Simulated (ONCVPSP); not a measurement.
## u(r) = r·R(r): atom against pseudo-atom (Po (Z = 84))

Columns: radius, all-electron u(r) and pseudo u(r) of the 5p shell (level -106.19 eV) of polonium in the configuration [Kr] 4d10 4f14 5s2 5p6 5d10 6s2 6p4; PBE, scalar-relativistic, ONCV scheme, ONCVPSP 4.0.1.

| r (bohr) | all-electron | pseudo |
| --- | --- | --- |
| 0.082 | 0.2025 | 0.0312 |
| 0.165 | 0.2699 | 0.1225 |
| 0.248 | -0.4773 | 0.2628 |
| 0.330 | -0.6770 | 0.4333 |
| 0.413 | -0.3403 | 0.6185 |
| 0.495 | 0.1781 | 0.7945 |
| 0.578 | 0.6556 | 0.9476 |
| 0.660 | 0.9889 | 1.0611 |
| 0.742 | 1.1758 | 1.1295 |
| 0.825 | 1.2413 | 1.1510 |
| 0.908 | 1.2179 | 1.1282 |
| 0.990 | 1.1392 | 1.0693 |
| 1.072 | 1.0305 | 0.9841 |
| 1.155 | 0.9082 | 0.8815 |
| 1.238 | 0.7854 | 0.7721 |
| 1.320 | 0.6708 | 0.6651 |
| 1.402 | 0.5666 | 0.5646 |
| 1.485 | 0.4733 | 0.4728 |
| 1.568 | 0.3926 | 0.3924 |
| 1.650 | 0.3243 | 0.3243 |
| 1.733 | 0.2661 | 0.2661 |
| 1.815 | 0.2180 | 0.2179 |
| 1.898 | 0.1776 | 0.1775 |
| 1.980 | 0.1446 | 0.1445 |
| 2.062 | 0.1174 | 0.1174 |
| 2.145 | 0.0949 | 0.0949 |

(1) How many radial nodes do the two functions have?

(2) At about which radius was the pseudo-wave matched?

(3) Where does each function peak?

(4) Is the pseudo-wave norm-conserving?

Answers

(1) The all-electron 5p function has n − l − 1 = 3 (the table is too coarse to show those close to the nucleus); the pseudo-wave has 0, since the states of the same l below it are removed with the core.

(2) 1.65 bohr, where the columns begin to agree (steps of 0.08 bohr).

(3) Outermost all-electron maximum near 0.82 bohr, pseudo maximum near 0.82 bohr (to the table’s step).

(4) Yes: the ONCV scheme keeps the norm inside the radius equal to the all-electron one, which fixes the energy derivative of the logarithmic derivative at the level.

Run time: the ONCVPSP run behind this took 3.3 s of wall time on one thread (processor not recorded).
